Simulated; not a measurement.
Sc2+, configuration [Ar] 3d1.

All-electron calculation, non-relativistic Kohn-Sham, exchange-only PBE, spin-polarised, spherical densities, point nucleus; open shells are filled with parallel spins first. Program: a radial shooting solver on a logarithmic mesh with Libxc functionals.

Energy parts (hartree):
| part | energy |
|---|---|
| total | -758.88437 |
| kinetic | 758.88437 |
| electron-nucleus | -1787.37661 |
| Hartree | 307.14157 |
| exchange | -37.53370 |

Orbitals (lengths in bohr, moments of r in powers of bohr; r(90%) holds 90 % of the orbital's charge):
orbital  occ.  eigenvalue (hartree)  r(90%)      <r^4>   <1/r>
1s up       1             -161.1900   0.131  0.0001354   20.53
1s down     1             -161.1904   0.131  0.0001354   20.53
2s up       1             -17.78227   0.538    0.03550   4.248
2s down     1             -17.77271   0.538    0.03541   4.250
2p up       3             -14.77873   0.508    0.02865   4.182
2p down     3             -14.77144   0.508    0.02856   4.184
3s up       1              -2.53596    1.62      2.946   1.295
3s down     1              -2.49873    1.62      2.946   1.296
3p up       3              -1.77156    1.80      4.499   1.172
3p down     3              -1.73424    1.80      4.513   1.173
3d up       1              -0.64496    2.74      24.66  0.8307
3d down     0              -0.60876    2.75      24.89  0.8288
4s up       0              -0.58469    4.53      178.3  0.4203
4p up       0              -0.43803    5.30      334.5  0.3591

The highest occupied level is 3d up at -17.550 eV. For comparison, the ionisation energy in NIST's Atomic Spectra Database is 24.757 eV (measured). In exact Kohn-Sham theory the highest level is minus the ionisation energy, but local and semilocal functionals leave it too shallow, through self-interaction and a potential that decays too fast; potentials with the right tail come closer. Spin moment in Bohr magnetons: 1. Summed over all electrons, <r^2> = 16.60 bohr^2, which gives a Langevin (diamagnetic) susceptibility term of -13.1 x 10^-6 cm^3/mol. The electron density at the nucleus is 6187 e/bohr^3. The spin density at the nucleus is -0.2345 e/bohr^3 (1s 0.0025, 2s -0.2107, 3s -0.0262), a Fermi contact field of -12.3 T. Virial ratio -V/T = 2.00000. The density falls to 0.001 e/bohr^3 at r = 3.14 bohr.

Timing: the run behind this took 0.12 s of wall time on one thread (processor not recorded).
